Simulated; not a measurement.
Reaction (ligand exchange at the Si–O bond): `C=C[SiH](O)O[SiH2]O` + `CN[SiH2]O` → `CN([SiH2]O)[SiH2]O` + `C=C[SiH](O)O`

Isolated molecules relaxed with PBE0-D4/def2-TZVP; ΔE leaves out vibrations. CCSD(T)/CBS adds triple-zeta CCSD(T) − MP2 to the extrapolated MP2 energy (def2 sets, frozen cores). Functionals use def2-TZVPP. B3LYP here is the variant with VWN-RPA as its local correlation; programs differ in this. Each species was taken in one conformer, which may not be the lowest.

(1) Is it downhill or uphill in electronic energy at CCSD(T)/CBS, and by how much? (An estimate is asked.)

(2) What do these levels give: r2SCAN-D4, PBE0-D4, B2PLYP, PBE0, B3LYP, CCSD/def2-TZVPP? (An estimate is asked.)

Largest T1 diagnostic among the species: 0.012.

Results:

(1) The calculation gave: Uphill: ΔE = +59.2 kJ/mol.

(2) The program gave: r2SCAN-D4 58.8, PBE0-D4 56.2, B2PLYP 63.4, PBE0 58.0, B3LYP 66.4, CCSD/def2-TZVPP 61.2 kJ/mol.

The D4 term adds −4.3 kJ/mol with B3LYP and −1.9 kJ/mol with PBE0; it sums over pairs of atoms, weighted by their polarisabilities, and B3LYP, whose exchange is more repulsive, gets the larger term. In def2-TZVPP, CCSD(T) changes the Hartree–Fock value by −20.1 kJ/mol (the triples alone add −3.2 kJ/mol) and MP2 changes it by −21.5 kJ/mol.

Wall-clock times of runs on species here (11 to 15 atoms): PBE0-D4/def2-TZVPP single point (4 runs), 2.5 to 8 s each on 2 to 4 threads, plus one NVIDIA H100 GPU for 2 of the runs; PBE0-D4/def2-TZVP vibrational analysis (2 runs), 2.1 to 2.4 min each on 2 to 4 threads. They ran on AMD EPYC 7R13 or Arm Neoverse V2. The hosts and some GPUs were shared, and the program was a development build.
